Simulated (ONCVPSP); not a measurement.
Pseudopotential generation for Es: ONCV, PBE, non-relativistic.

Input for ONCVPSP 4.0.1:

```
# ATOM AND REFERENCE CONFIGURATION
# atsym  z   nc   nv     iexc    psfile
  Es 99.00   14    3        4      upf
#
#   n    l    f
    1    0    2.00
    2    0    2.00
    2    1    6.00
    3    0    2.00
    3    1    6.00
    3    2   10.00
    4    0    2.00
    4    1    6.00
    4    2   10.00
    4    3   14.00
    5    0    2.00
    5    1    6.00
    5    2   10.00
    6    0    2.00
    5    3   11.00
    6    1    6.00
    7    0    2.00
#
# PSEUDOPOTENTIAL AND OPTIMIZATION
# lmax
    3
#
#   l,   rc,      ep,       ncon, nbas, qcut
    0    3.20    0.00    4    8    2.50
    1    1.70    0.00    3    8    4.50
    2    3.50    0.14    3    6    3.10
    3    1.10    0.00    4    8   16.50
#
# LOCAL POTENTIAL
# lloc, lpopt,  rc(5),   dvloc0
    3    5    1.10    0.00
#
# VANDERBILT-KLEINMAN-BYLANDER PROJECTORs
# l, nproj, debl
    0    3    1.70
    1    2    2.70
    2    2    2.90
    3    0    3.40
#
# MODEL CORE CHARGE
# icmod, fcfact, rcfact
    3    4.75    1.05
#
# LOG DERIVATIVE ANALYSIS
# epsh1, epsh2, depsh
   -2.00    5.00    0.02
#
# OUTPUT GRID
# rlmax, drl
    6.00    0.01
#
# TEST CONFIGURATIONS
# ncnf
    4
# nvcnf
#   n    l    f
    3
    5    3   11.00
    6    1    6.00
    7    0    1.00
#
    3
    5    3   11.00
    6    1    6.00
    7    0    0.00
#
    3
    5    3   10.00
    6    1    6.00
    7    0    0.00
#
    3
    5    3   11.00
    6    1    5.00
    7    0    2.00
#
```

Command:

```bash
oncvpspnr.x < Es.dat > Es.out
```

The program printed (shortened: citation, most of the input echo, consistency checks and plot data are left out):

```
[... start of the log left out ...]
    4    2   10.00    -3.5533074E+01
    4    3   14.00    -2.1521232E+01
    5    0    2.00    -1.1016736E+01
    5    1    6.00    -8.8434434E+00
    5    2   10.00    -4.9904332E+00
    6    0    2.00    -1.4175910E+00
    5    3   11.00    -4.8148674E-01
    6    1    6.00    -8.3529902E-01
    7    0    2.00    -1.2213793E-01

Reference configufation results
  iterations    28
  all-electron total energy (Ha)   -3.05497167D+04

Begin loop to  construct optimized pseudo wave functions
and semi-local pseudopoentials for all angular momenta

   Wellstate for l =  0  n =  9
     eigenvalue =   1.5779
     asymptotic potential =   2.0779
     half-point radius =  5.5075

   Wellstate for l =  0  n = 10
     eigenvalue =   3.2779
     asymptotic potential =   3.7779
     half-point radius =  5.0979

Calculating optimized projector #   1

 for l=   0

    Fraction of norm inside rc  0.171854
    Optimizing pswf for qcut=   2.50 a_B^-1,  ecut=   3.13 Ha
    Residual kinetic energy error=  1.25D-04 Ha
 ERROR pspot:  first pseudo wave function has node,          program will stop
 ERROR pspot: try changing psp parameters for this l
```

oncvpspnr.x prints “scalar-relativistic version” in its banner although the run is non-relativistic.

The run stopped because the optimised pseudo-wave of the first projector has a node, so the radial equation cannot be inverted for a potential.

The run took about 0.73 s on one core of a shared server CPU.
